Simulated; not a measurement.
N3+, configuration [He] 2s2. Method: Dirac Kohn-Sham, PBEsol, spin-unpolarised, spherical densities, finite nucleus; Fermi nuclear charge, rms radius 2.5582 fm; computed with a radial shooting solver on a logarithmic mesh with Libxc functionals.

Normalised radial functions P(r) = r R(r) (large component), r in bohr:

r	1s1/2	2s1/2
0.01587	0.4999	0.1381
0.01761	0.5479	0.1513
0.01939	0.5956	0.1644
0.02151	0.6510	0.1796
0.02368	0.7058	0.1947
0.02628	0.7689	0.2119
0.02892	0.8308	0.2288
0.03184	0.8961	0.2466
0.03533	0.9703	0.2666
0.03889	1.0418	0.2859
0.04315	1.1221	0.3073
0.0475	1.1984	0.3275
0.0527	1.2824	0.3494
0.05801	1.3606	0.3695
0.06386	1.4383	0.3889
0.07085	1.5206	0.4088
0.07799	1.5934	0.4255
0.08654	1.6672	0.4412
0.09526	1.7287	0.4525
0.1057	1.7862	0.4606
0.1164	1.8286	0.4633
0.1281	1.8590	0.4604
0.1421	1.8760	0.4498
0.1564	1.8753	0.4321
0.1736	1.8550	0.4031
0.1911	1.8170	0.3664
0.212	1.7543	0.3149
0.2334	1.6767	0.2560
0.2569	1.5810	0.1857
0.285	1.4588	0.0970
0.3138	1.3317	0.0042
0.3482	1.1823	-0.1071
0.3832	1.0378	-0.2177
0.4252	0.8794	-0.3432
0.4681	0.7363	-0.4611
0.5152	0.6007	-0.5774
0.5717	0.4669	-0.6970
0.6293	0.3584	-0.7968
0.6983	0.2590	-0.8876
0.7686	0.1846	-0.9506
0.8529	0.1220	-0.9915
0.9388	0.0793	-1.0013
1.033	0.0491	-0.9829
1.147	0.0274	-0.9321
1.262	0.0150	-0.8598
1.401	0.0072	-0.7595
1.542	0.0034	-0.6536
1.711	0.0014	-0.5331
1.883	0.0005	-0.4243
2.073	0.0002	-0.3239
2.3	0.0001	-0.2297
2.532	0.0000	-0.1588
2.809	0.0000	-0.1000
3.092	0.0000	-0.0613
3.431	0.0000	-0.0334
3.777	0.0000	-0.0177

1s1/2: eigenvalue -449.06 eV, 0 radial nodes, <r> = 0.229 bohr, 90 % of the charge inside 0.411 bohr. 2s1/2: eigenvalue -67.854 eV, 1 radial node at r = 0.315 bohr, <r> = 1.11 bohr, 90 % of the charge inside 1.71 bohr.

The calculation behind this took 0.03 s of wall time on one thread (processor not recorded).
